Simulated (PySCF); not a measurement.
C4H2ClFSi, singlet, geometry from GFN2-xTB. Base run: M062X/6-31G run with PySCF.

The PySCF input:
```python
from pyscf import gto, scf, dft, solvent

mol = gto.M(
    atom='''
C    -2.45674481   -1.47505789    0.84347949
C    -1.51316310   -0.86388992    0.41936985
Si   -0.06108141    0.08291762   -0.21227129
F    -0.47326010    0.68033470   -1.65175945
Cl    0.39780545    1.63820608    0.97559583
C     1.38441717   -1.03188801   -0.48003718
C     2.33186306   -1.75269539   -0.64290127
H    -3.28689928   -2.00918283    1.20714635
H     3.16045338   -2.38299228   -0.79410772
''',
    basis='6-31g',
    verbose=4,
)

mf = dft.RKS(mol)
mf.xc = 'm062x'
mf.kernel()
```

Variants of this job, named by their change:

```
change                                                ΔE vs base (kJ/mol)  dipole (D)  HOMO-LUMO gap (eV)
----------------------------------------------------  -------------------  ----------  ------------------
base                                                                 0.00        3.42                9.81
model = IEF-PCM; solvent = toluene                                      ?           ?                9.78
model = IEF-PCM; solvent = water; vdw_scale = 1.4                       ?           ?                9.75
model = IEF-PCM; solvent = chloroform                                   ?           ?                   ?
model = IEF-PCM; solvent = water; lebedev_order = 11               -24.84        4.13                9.75
model = COSMO; solvent = water                                     -25.76        4.14                9.76
model = IEF-PCM; solvent = water; lebedev_order = 41               -25.89        4.15                9.76
model = IEF-PCM; solvent = 2-propanol                              -24.18        4.10                9.76
model = IEF-PCM; solvent = water; vdw_scale = 1.1                   -35.5        4.22                9.79
model = ddCOSMO; solvent = water                                   -21.32        4.00                9.78
model = IEF-PCM; solvent = acetonitrile                            -25.15        4.13                9.76
model = IEF-PCM; solvent = water                                   -25.78        4.14                9.76
```

Question: Fill in the missing entries.

Answer: 
- model = IEF-PCM; solvent = toluene, ΔE vs base (kJ/mol): -12.11
- model = IEF-PCM; solvent = toluene, dipole (D): 3.77
- model = IEF-PCM; solvent = water; vdw_scale = 1.4, ΔE vs base (kJ/mol): -15.50
- model = IEF-PCM; solvent = water; vdw_scale = 1.4, dipole (D): 3.99
- model = IEF-PCM; solvent = chloroform, ΔE vs base (kJ/mol): -18.34
- model = IEF-PCM; solvent = chloroform, dipole (D): 3.94
- model = IEF-PCM; solvent = chloroform, HOMO-LUMO gap (eV): 9.77

The base is the gas phase, so ΔE is the electrostatic part of solvation at a fixed geometry, without cavity and dispersion terms.
